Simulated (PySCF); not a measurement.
Cl2Hg, charge +3, doublet, at a GFN2-xTB geometry of the parent state (such geometries of metal compounds can be far from the true shape) (a state made from the parent by changing its charge; the spin is typed, not shown lowest) (core potentials on Hg).

Here is a job for PySCF.
```python
from pyscf import gto, scf

mol = gto.Mole()
mol.atom = '''
    Hg    0.00000000    0.00000000    0.00000000
    Cl   -0.00000000   -0.00000000   -2.41313779
    Cl    0.00000000    0.00000000    2.41313779
'''
mol.basis = 'def2-svp'
mol.ecp = {'Hg': 'def2-svp'}
mol.charge = 3
mol.spin = 1
mol.verbose = 4
mol.build()

mf = scf.UHF(mol)
mf.kernel()
mf.analyze()
```

Problem. What does this run give for the nuclear repulsion energy, number of basis functions, HOMO energy, total energy, <S^2>?

Solution. 
| Quantity | Result |
|---|---|
| nuclear repulsion energy | 180.8047 Eh |
| number of basis functions | 68 |
| HOMO energy | -27.56 eV |
| total energy | -1069.260009 Ha |
| <S^2> | 0.767 |

These values belong to the state on which the SCF converged, which isn't shown to be the lowest.
